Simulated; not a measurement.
`[CH3][Al]([CH3])[Cl]` + `C=C=CF` → `C=C=C(C)F` + `[CH3][AlH][Cl]`  (formal exchange of groups at a C–Al bond)

Program: an electronic-structure code. Geometries: PBE0-D4/def2-TZVP. ΔE: electronic, gas phase. CCSD(T)/CBS adds triple-zeta CCSD(T) − MP2 to the extrapolated MP2 energy (def2 sets, frozen cores). DFT in def2-TZVPP. B3LYP here is the variant with VWN-RPA as its local correlation; programs differ in this. HSE06 is defined as in plane-wave codes.

```csv
level,ΔE (kcal/mol),difference from CCSD(T)/CBS
LDA (SPW92),4.3,-1.6
PBE-D4,5.8,-0.1
revPBE-D4,5.3,-0.6
r2SCAN-D4,5.9,0.0
B97M-V,3.5,-2.4
PBE0-D4,5.5,-0.4
B3LYP-D4,5.7,-0.2
r2SCAN0-D4,5.7,-0.2
HSE06-D4,5.5,-0.4
BHLYP-D4,5.3,-0.6
CAM-B3LYP-D4,5.2,-0.7
ωB97X-V,4.9,-1.0
ωB97M-V,5.9,0.0
B2PLYP,5.7,-0.2
PBE-QIDH,5.2,-0.7
PBE,5.8,-0.1
revPBE,6.2,0.3
BLYP,6.1,0.2
r2SCAN,5.9,0.0
PBE0,5.4,-0.5
B3LYP,5.7,-0.2
r2SCANh,5.8,-0.1
r2SCAN0,5.6,-0.3
HSE06,5.5,-0.4
BHLYP,5.0,-0.9
CAM-B3LYP,5.1,-0.8
LC-ωPBE,5.4,-0.5
RPA@PBE/def2-TZVPP,4.9,-1.0
MP2/def2-SVP,2.7,-3.2
CCSD/def2-SVP,2.7,-3.2
CCSD(T)/def2-SVP,2.5,-3.4
HF/def2-TZVPP,3.9,-2.0
MP2/def2-TZVPP,5.6,-0.3
SCS-MP2/def2-TZVPP,5.0,-0.9
CCSD/def2-TZVPP,5.5,-0.4
CCSD(T)/def2-TZVPP,5.6,-0.3
HF/def2-QZVPP,3.9,-2.0
MP2/def2-QZVPP,5.8,-0.1
SCS-MP2/def2-QZVPP,5.2,-0.7
CCSD/CBS(def2),5.7,-0.2
CCSD(T)/CBS,5.9,0
```

Largest T1 diagnostic among the species: 0.013.

Leaving LDA and LC-ωPBE aside and taking each functional with its dispersion term where it has one, the values spread over 2.4 kcal/mol, from B97M-V to r2SCAN-D4. LDA lies −1.5 kcal/mol from PBE without D4. At CCSD(T), def2-SVP lies −3.4 kcal/mol from the extrapolated value and def2-TZVPP −0.3 kcal/mol. In def2-TZVPP, CCSD(T) changes the Hartree–Fock value by +1.7 kcal/mol (the triples alone add +0.1 kcal/mol) and MP2 changes it by +1.7 kcal/mol.

CCSD(T)/CBS has its own doubt, a few kJ/mol and more with outer-core shells, so smaller differences from it don't rank the levels.

Wall-clock times of runs on species here (7 to 10 atoms): revPBE-D4/def2-TZVPP single point (4 runs), 1.4 to 3.1 s each; CCSD(T)/def2-SVP single point (4 runs), 1.1 to 7 s each; B3LYP-D4/def2-TZVPP single point (4 runs), 2.3 to 8 s each; HSE06-D4/def2-TZVPP single point, 5.5 s; MP2/def2-QZVPP single point (4 runs), 11 to 35 s each; PBE0-D4/def2-TZVP vibrational analysis (4 runs), 58 s to 3.2 min each. They ran on 2 threads of Arm Neoverse V1 (where recorded). Some hosts were shared, and the program was a development build.
